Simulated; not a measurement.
One change: `FC(Cl)C(F)(F)F` becomes `F[SiH](Cl)C(F)(F)F`.

PBE0-D4/def2-TZVP geometries, multiplicity 1.

```json
{"property": "HOMO–LUMO gap (PBE0/def2-TZVPP) / eV", "`FC(Cl)C(F)(F)F`": "9.64"}
{"property": "HOMO energy (PBE0/def2-TZVPP) / eV", "`FC(Cl)C(F)(F)F`": "-9.48"}
{"property": "LUMO energy (ωB97M-V/def2-TZVPP) / eV", "`FC(Cl)C(F)(F)F`": "2.35"}
{"property": "HOMO–LUMO gap (PBE/def2-TZVPP) / eV", "`FC(Cl)C(F)(F)F`": "6.96"}
{"property": "LUMO energy (PBE/def2-TZVPP) / eV", "`FC(Cl)C(F)(F)F`": "-0.98"}
{"property": "HOMO energy (B3LYP/def2-TZVPP) / eV", "`FC(Cl)C(F)(F)F`": "-9.23"}
```

Problem. What does the change do to each property? (Estimate.)

Solution. The calculation gave: 
| property | `F[SiH](Cl)C(F)(F)F` | shift |
| --- | --- | --- |
| HOMO–LUMO gap (PBE0/def2-TZVPP) / eV | 9.29 | -0.35 |
| HOMO energy (PBE0/def2-TZVPP) / eV | -9.60 | -0.12 |
| LUMO energy (ωB97M-V/def2-TZVPP) / eV | 1.56 | -0.79 |
| HOMO–LUMO gap (PBE/def2-TZVPP) / eV | 6.84 | -0.12 |
| LUMO energy (PBE/def2-TZVPP) / eV | -1.21 | -0.23 |
| HOMO energy (B3LYP/def2-TZVPP) / eV | -9.38 | -0.15 |

With PBE0 the HOMO falls by 0.12 eV and the LUMO falls by 0.47 eV, so the gap narrows by about 0.35 eV. PBE moves the HOMO by -0.11 eV and ωB97M-V by -0.04 eV.

B3LYP here is the variant with VWN-RPA as its local correlation; programs differ in this.

Positive LUMOs are unbound, so they and the gaps depend on the basis.

Wall times of runs on species here (8 atoms): PBE0-D4/def2-TZVPP single point (2 runs), 3.6 to 4.1 s each; B97M-V/def2-TZVPP single point (2 runs), 8.5 to 9 s each; PBE0-D4/def2-TZVP relaxation (2 runs), 33 to 44 s each; PBE0-D4/def2-TZVP vibrational analysis (2 runs), 2.7 to 3 min each. They ran on 4 threads of Intel Xeon at 2.7 GHz (where recorded). Some hosts were shared, so the times are rough. The program was a development build.
